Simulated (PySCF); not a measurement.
## Radial density of Rf⁵⁹⁺ (rutherfordium, charge +59)

r2SCAN, [Kr] 4d9, 2D determinant. All numbers are calculated (PySCF 2.14, scalar relativity by spin-free X2C-1e, in an even-tempered Gaussian basis (18 s from 8.9 bohr⁻², ratio 2.5; 14 p from 12 bohr⁻², ratio 2.5; 8 d from 12 bohr⁻², ratio 2.5; 4 f from 55 bohr⁻², ratio 2.7; 3 g from 83 bohr⁻², ratio 2.7)).

```
r (bohr)  4πr²ρ (e/bohr)  4πr²(ρα − ρβ)
  0.0114           139.7         0.0045
  0.0192           153.1         0.0500
  0.0323           212.2         0.3811
  0.0543           171.2         1.5641
  0.0913           197.4         1.7012
   0.154           105.0         0.2938
   0.258           94.18         5.0614
   0.435           12.51         0.7771
   0.731         0.03221         0.0025
```

Densities and radii are taken from the X2C orbitals without a picture-change correction, which distorts them close to the nucleus.

Spin-orbit coupling, absent here, splits the open shell strongly.
